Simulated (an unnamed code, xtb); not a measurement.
One start relaxed at several levels (xtb for GFN2-xTB, else the unnamed code in def2-TZVP; the unnamed code runs restricted): CH8OSi2, drawn as C[Si@@H](O)[SiH3].

```xyz
12

Si    -0.0378     1.2478    -1.4134
C      0.8432    -0.4217     1.3533
O     -1.9065    -0.6916     0.3807
Si    -0.2743    -0.5669    -0.1349
H     -0.4016     2.4412    -0.6354
H      1.3615     1.3549    -1.8521
H     -0.9165     1.1371    -2.5871
H      1.8969    -0.3367     1.0169
H      0.5668     0.4806     1.9363
H      0.7295    -1.3230     1.9899
H     -1.9530    -1.5595     0.8553
H      0.0918    -1.7619    -0.9096
```
Charge 0, spin multiplicity 1.

Bonds are judged by distance (1.2 times the sum of covalent radii, 1.32 for bridging hydrogen, 1.5 where pieces are held stiffly; atoms across a flat four-ring of two O, N, S or halogen bridges, and doubly bridged s-block atoms, are not joined).

```csv
level,first stationary point,lowering from it (kcal/mol),final structure,point group,C–Si bonds (Å),O–Si bonds (Å),Si–Si bonds (Å),lowest mode (cm⁻¹),"rough cost (core-s, shared machine)"
GFN2-xTB,very flat minimum (lowest mode 19 cm⁻¹; its symmetry is not resolved),0.0,same bonds,C1,1.907,1.636,2.302,19,-
PBE,minimum,0.0,same bonds,C1,1.882,1.676,2.353,88,400
PBE0,minimum,0.0,same bonds,C1,1.870,1.657,2.344,91,600
```

GFN2-xTB: Another start of this set ends 48.7 kcal/mol lower at this level (C[SiH2]O[SiH3]; C1).
PBE: Another start of this set ends 21.5 kcal/mol lower at this level (C[SiH2]O[SiH3]; Cs).
PBE0: Another start of this set ends 23.7 kcal/mol lower at this level (C[SiH2]O[SiH3]; Cs).
